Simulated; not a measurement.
`BCBO` + `[SiH3]N[SiH3]` → `OBN([SiH3])[SiH3]` + `BC`  (ligand exchange at a B–C bond)

Program: an electronic-structure code. Geometries: PBE0-D4/def2-TZVP. ΔE: electronic, gas phase. CBS: MP2 limit from def2 TZ/QZ plus the TZ coupled-cluster correction, frozen cores. This one scheme is used for every species. Functionals use def2-TZVPP. B3LYP here is the variant with VWN-RPA as its local correlation; programs differ in this. Each species was taken in one conformer, which may not be the lowest.

(1) Is it downhill or uphill in electronic energy at CCSD(T)/CBS, and by how much? (An estimate is asked.)

(2) What do these levels give: PBE-D4, ωB97X-V, r2SCAN, B3LYP, SCS-MP2/def2-TZVPP, HF/def2-QZVPP? (An estimate is asked.)

Largest T1 diagnostic among the species: 0.013.

Results:

(1) The program gave: Downhill: ΔE = -0.99 eV.

(2) The program gave: PBE-D4 -0.93, ωB97X-V -0.98, r2SCAN -0.97, B3LYP -0.94, SCS-MP2/def2-TZVPP -1.01, HF/def2-QZVPP -1.01 eV.

From PBE to PBE0 (25 % exact exchange), in def2-TZVPP and without D4, ΔE moves by −0.03 eV. The D4 term adds −0.06 eV with B3LYP and −0.04 eV with PBE0; it sums over pairs of atoms, weighted by their polarisabilities, and B3LYP, whose exchange is more repulsive, gets the larger term.

Wall-clock times of runs on species here (7 to 13 atoms): PBE-D4/def2-TZVPP single point (4 runs), 1.5 to 3.6 s each on 2 to 4 threads; PBE0-D4/def2-TZVP vibrational analysis (3 runs), 38 s to 2.8 min each on 2 threads. They ran on Arm Neoverse V1 or Arm Neoverse V2 (where recorded). Some hosts were shared with other jobs. The program was a development build.
